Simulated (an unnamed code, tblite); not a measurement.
Forces on Ti(OH)(NMe2)3 (C₆H₁₉N₃OTi) at its PBE-D4/def2-SVP geometry. Charge 0, multiplicity 1.

The xTB rows come from tblite. Single mean-field runs in def2-TZVP are fitted with def2-universal-jkfit.

GFN2-xTB (tblite), largest force 0.86 eV/Å:

```xyz
30
positions Å, forces eV/Å
Ti   -0.276   -0.452    0.512    0.146    0.044   -0.134
O    -1.024   -1.534    1.789    0.016    0.569   -0.252
H    -1.682   -1.358    2.482    0.299   -0.029   -0.327
N    -0.801   -0.961   -1.256    0.249    0.160    0.794
C    -1.067   -2.356   -1.534   -0.098   -0.230   -0.149
C    -0.991   -0.088   -2.390   -0.057    0.060   -0.335
H    -2.106   -2.519   -1.915    0.296    0.134    0.060
H    -0.955   -2.966   -0.614    0.038    0.324   -0.236
H    -0.373   -2.773   -2.305   -0.198    0.190    0.198
H    -0.807    0.966   -2.102   -0.026   -0.407    0.006
H    -0.298   -0.336   -3.233   -0.207    0.017    0.282
H    -2.028   -0.155   -2.806    0.304   -0.044    0.177
N     1.627   -0.477    0.601   -0.793    0.025    0.007
C     2.259   -0.629    1.896    0.194   -0.091    0.137
C     2.554   -0.434   -0.505    0.299   -0.033   -0.099
H     2.911   -1.537    1.941   -0.168    0.281   -0.100
H     1.493   -0.734    2.692    0.178    0.084   -0.358
H     2.905    0.246    2.155   -0.179   -0.260   -0.144
H     2.007   -0.355   -1.465    0.071    0.000    0.381
H     3.250    0.438   -0.434   -0.225   -0.257    0.030
H     3.195   -1.349   -0.552   -0.202    0.246    0.084
N    -0.753    1.382    0.703    0.088   -0.853   -0.030
C    -2.180    1.626    0.720   -0.322    0.157    0.019
C     0.056    2.568    0.837    0.065    0.341    0.014
H    -2.521    2.104    1.672    0.177   -0.056   -0.256
H    -2.742    0.673    0.609    0.302    0.232    0.009
H    -2.506    2.296   -0.115    0.174   -0.117    0.268
H     1.131    2.299    0.822   -0.451    0.015   -0.013
H    -0.127    3.296    0.007    0.018   -0.273    0.247
H    -0.151    3.118    1.789    0.012   -0.228   -0.279
```

revPBE-D4/def2-TZVP (unnamed code), largest force 0.66 eV/Å:

```
Ti 0.116 0.170 -0.216
O -0.364 -0.235 0.500
H 0.136 -0.071 -0.129
N 0.030 0.068 0.084
C -0.112 -0.488 -0.153
C -0.074 0.273 -0.411
H 0.231 0.069 0.095
H -0.009 0.153 -0.240
H -0.142 0.126 0.187
H -0.044 -0.282 -0.062
H -0.147 0.035 0.219
H 0.234 -0.003 0.123
N -0.091 0.001 -0.045
C 0.262 -0.072 0.435
C 0.346 -0.001 -0.356
H -0.168 0.212 -0.042
H 0.214 0.053 -0.207
H -0.166 -0.190 -0.087
H 0.128 -0.013 0.259
H -0.174 -0.187 0.008
H -0.164 0.199 0.034
N 0.093 -0.062 -0.005
C -0.508 0.154 0.011
C 0.263 0.432 0.056
H 0.113 -0.124 -0.219
H 0.142 0.244 0.010
H 0.108 -0.163 0.187
H -0.305 0.059 0.003
H 0.024 -0.197 0.182
H 0.029 -0.161 -0.222
```

r2SCAN-D4/def2-TZVP (unnamed code), largest force 0.74 eV/Å:

```
Ti 0.099 0.145 -0.191
O -0.496 0.005 0.555
H 0.389 -0.139 -0.391
N -0.020 0.029 0.010
C -0.113 -0.483 -0.161
C -0.084 0.246 -0.435
H 0.452 0.123 0.180
H -0.028 0.292 -0.423
H -0.283 0.230 0.352
H -0.080 -0.498 -0.118
H -0.288 0.076 0.406
H 0.451 -0.002 0.224
N -0.004 -0.053 -0.021
C 0.264 -0.068 0.420
C 0.376 -0.004 -0.332
H -0.314 0.405 -0.068
H 0.364 0.076 -0.380
H -0.305 -0.368 -0.156
H 0.234 -0.026 0.461
H -0.330 -0.367 0.006
H -0.311 0.391 0.059
N 0.042 0.018 0.026
C -0.484 0.153 0.015
C 0.234 0.465 0.059
H 0.201 -0.226 -0.419
H 0.263 0.428 0.035
H 0.190 -0.301 0.354
H -0.533 0.110 0.005
H 0.052 -0.364 0.353
H 0.062 -0.293 -0.425
```

Wall-clock times with 30 atoms in the input: revPBE-D4/def2-TZVP single point in the unnamed code, 4.3 s on one NVIDIA H100 GPU, with 2 threads; r2SCAN-D4/def2-TZVP single point in the unnamed code, 5.5 s on one NVIDIA H100 GPU, with 2 threads. They ran on 2 threads of AMD EPYC 7R13, plus one NVIDIA H100 GPU. Each time covers all that its run computed. The hosts and some GPUs were shared, so the times are rough. The unnamed code was a development build.
